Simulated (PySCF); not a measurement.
C3H8ClInO2 (SMILES CC[O][In]([Cl])[O]C), singlet, at a GFN2-xTB geometry (such geometries of metal compounds can be far from the true shape) (all electrons, no relativity). Base run: CASSCF(4,5)/STO-3G run with PySCF.

The PySCF input:
```python
from pyscf import gto, scf, mcscf
import numpy

mol = gto.M(
    atom='''
In   -0.05918475   -0.27618377    0.05801911
Cl    1.41003780    0.80808404    1.49848335
O     0.26572690   -2.21017796   -0.42117950
C     1.33500396   -2.91543695    0.14645594
H     1.26575946   -2.97836598    1.23904705
H     1.27705522   -3.92939409   -0.26267375
H     2.30810251   -2.48903495   -0.12372598
O    -1.76275262    0.61242627   -0.56242735
C    -1.77804326    1.99789042   -0.71486094
C    -0.84777844    2.48792976   -1.81686219
H    -2.81804418    2.24114959   -0.97434449
H    -1.54032287    2.51330837    0.22847273
H    -1.06944517    1.96670774   -2.74656476
H    -0.96084467    3.55935807   -1.96502906
H     0.18826159    2.27156102   -1.53187720
''',
    basis='sto-3g',
    verbose=4,
)

mf = scf.RHF(mol)
mf.kernel()
mc = mcscf.CASSCF(mf, 5, 4)
mc.fix_spin_(ss=0.0)
mc.kernel()
occ = numpy.linalg.eigvalsh(mc.fcisolver.make_rdm1(mc.ci, mc.ncas, mc.nelecas))[::-1]
ss = mc.fcisolver.spin_square(mc.ci, mc.ncas, mc.nelecas)[0]
print('natural occupations', occ.round(4), ' <S^2>', round(ss, 4))
```

Each row names what was changed in the base input (with any setting that the change needs).

```json
[
 {"change": "base", "ΔE vs base (kcal/mol)": "0.000", "natural occupations": "1.97 1.96 0.04 0.03 0.00", "<S^2> of the state": "0.00", "core-seconds (rough)": "9"},
 {"change": "start = MP2 natural orbitals", "ΔE vs base (kcal/mol)": "7.35", "natural occupations": "1.97 1.96 0.05 0.03 0.00", "<S^2> of the state": "0.00", "core-seconds (rough)": "8"},
 {"change": "correction = SC-NEVPT2", "ΔE vs base (kcal/mol)": "-141.4", "natural occupations": "1.97 1.96 0.04 0.03 0.00", "<S^2> of the state": "0.00", "core-seconds (rough)": "10"},
 {"change": "fix_spin_ = off", "ΔE vs base (kcal/mol)": "0.000", "natural occupations": "1.97 1.96 0.04 0.03 0.00", "<S^2> of the state": "0.00", "core-seconds (rough)": "20"},
 {"change": "state_average = 2 states", "ΔE vs base (kcal/mol)": "14.06", "natural occupations": "-", "<S^2> of the state": "-", "core-seconds (rough)": "8"},
 {"change": "active space = 8 electrons, 7 orbitals", "ΔE vs base (kcal/mol)": "-5.94", "natural occupations": "1.98 1.98 1.96 1.95 0.06 0.03 0.03", "<S^2> of the state": "0.00", "core-seconds (rough)": "6"},
 {"change": "orbitals = fixed (CASCI); correction = SC-NEVPT2", "ΔE vs base (kcal/mol)": "-139.7", "natural occupations": "2.00 1.99 0.01 0.00 0.00", "<S^2> of the state": "0.00", "core-seconds (rough)": "3"},
 {"change": "orbitals = fixed (CASCI)", "ΔE vs base (kcal/mol)": "26.59", "natural occupations": "2.00 1.99 0.01 0.00 0.00", "<S^2> of the state": "0.00", "core-seconds (rough)": "1"},
 {"change": "conv_tol = 1e-5", "ΔE vs base (kcal/mol)": "0.000", "natural occupations": "1.97 1.96 0.04 0.03 0.00", "<S^2> of the state": "0.00", "core-seconds (rough)": "8"},
 {"change": "active space = 6 electrons, 7 orbitals", "ΔE vs base (kcal/mol)": "-10.93", "natural occupations": "1.97 1.97 1.96 0.05 0.03 0.03 0.00", "<S^2> of the state": "0.00", "core-seconds (rough)": "20"},
 {"change": "active space = 4 electrons, 3 orbitals", "ΔE vs base (kcal/mol)": "17.87", "natural occupations": "2.00 1.96 0.04", "<S^2> of the state": "0.00", "core-seconds (rough)": "9"}
]
```

Active orbitals are taken around the Fermi level unless the row says otherwise; CASSCF can end in different local minima, and two programs can end on different orbitals. State-averaged rows give the lowest state.
